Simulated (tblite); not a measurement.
Species: C5H12NPSi.
Geometry (GFN2-xTB, Å), atoms numbered from 1 in this order:
```xyz
20
C5H12NPSi angstrom
C     -1.659   -0.349    0.939
C     -0.523   -0.218   -0.070
C     -0.775   -1.150   -1.255
C     -0.480    1.225   -0.607
C     -0.187    2.174    0.430
N      0.052    2.917    1.267
Si     1.163   -0.657    0.750
P      2.714    0.008   -0.724
H     -1.524    0.346    1.765
H     -1.692   -1.357    1.346
H     -2.621   -0.139    0.470
H     -0.872   -2.178   -0.914
H     -1.695   -0.877   -1.774
H      0.047   -1.102   -1.968
H     -1.441    1.492   -1.061
H      0.296    1.310   -1.377
H      1.246   -2.114    0.897
H      1.265   -0.039    2.075
H      2.902    1.256   -0.156
H      3.778   -0.538   -0.035
```

Computed values, GFN2-xTB/tblite, gas phase, harmonic and unscaled. Against measured fundamentals such values can be off by several per cent, at times by over 20. Modes of hydrogen on phosphorus and silicon can be 10 to 20 % off. One conformer, not necessarily the lowest.

Harmonic wavenumbers (cm⁻¹): 33.7, 81.1, 110.8, 128.5, 138.9, 225.9, 240.8, 251.2, 264.2, 337.3, 354.1, 371.9, 392.3, 420.3, 493.5, 528.1, 574.2, 611.3, 644.8, 688.8, 712.2, 778.9, 873.5, 918.5, 967.6, 976.1, 1019.4, 1032.1, 1102.7, 1141.7, 1172.4, 1204.2, 1236.5, 1288.6, 1414.3, 1425.1, 1431.6, 1495.0, 1501.1, 1509.2, 1509.8, 2228.4, 2242.1, 2319.7, 2404.1, 2404.9, 2913.4, 2933.3, 2992.6, 2997.2, 3005.4, 3028.6, 3034.5, 3037.1.

A = 1571, B = 1173, C = 880.0 MHz; mass 145.048 u (most abundant isotopes); point group C1, symmetry number 1.

Task: What is the zero-point energy?

Result: Half the sum of the wavenumbers: 33572 cm⁻¹ = 401.61 kJ/mol.

Task: What is S at 350 K and 1 bar for an ideal gas of classical rigid rotors and harmonic oscillators?

Result: Translation 174.26, rotation 126.15, vibration 174.13: S = 474.5 J/(mol K).

Task: And Cp and H(350 K) − H(0)?

Result: Cp = 208.35 J/(mol K), of which vibrations give 175.09 (their classical limit is 54 R = 449.0); H(350 K) − H(0) = 43.70 kJ/mol without the zero-point energy, 32.06 from vibrations.

Task: How do the functions run with temperature in this model?

Result: 
```csv
T (K),S (J/(mol K)),Cp (J/(mol K)),H − H(0) (kJ/mol),G − H(0) (kJ/mol),ln q(vib)
150,341.0,115.8,10.87,-40.28,3.55
250,412.0,165.1,24.98,-78.01,6.75
298.15,442.9,186.7,33.45,-98.60,8.29
400,503.6,227.7,54.61,-146.85,11.49
600,608.5,290.1,106.74,-258.35,17.50
900,738.9,352.4,203.84,-461.14,25.72
```

q(vib) and H(0) count from the zero-point level.

Task: Which modes carry the vibrational entropy at 350 K?

Result: 33.7 cm⁻¹: 24.76; 81.1 cm⁻¹: 17.49; 110.8 cm⁻¹: 14.92; 128.5 cm⁻¹: 13.72; 138.9 cm⁻¹: 13.09; 225.9 cm⁻¹: 9.22 J/(mol K); the other 48 give 80.94 together.

Task: Blend soft modes into free rotors: weight 1/[1 + (100 cm⁻¹/ν̃)⁴] for the oscillator and the rest for a rotor with moment μB/(μ + B), μ = h/(8π²ν), B = 10⁻⁴⁴ kg m². What vibrational entropy results?

Result: 161.84 J/(mol K) in place of 174.13, which changes −T·S at 350 K by +4.30 kJ/mol.

Task: What must be added to the electronic energy to get the Gibbs energy at 350 K and 1 bar?

Result: ZPE + [H(350 K) − H(0)] − T·S = 401.61 + 43.70 − 166.09 = 279.22 kJ/mol.

Hindered rotation and anharmonicity are outside this model. Other conformers, if any are populated, would add a mixing term that is left out. The structure is chiral; the term R ln 2 for an equal mix with its mirror image is left out.

Timing: the GFN2-xTB harmonic vibrations run behind this (20 atoms in its input) needed 1.6 s on one thread of Arm Neoverse N1. The host was shared, so the time is rough.
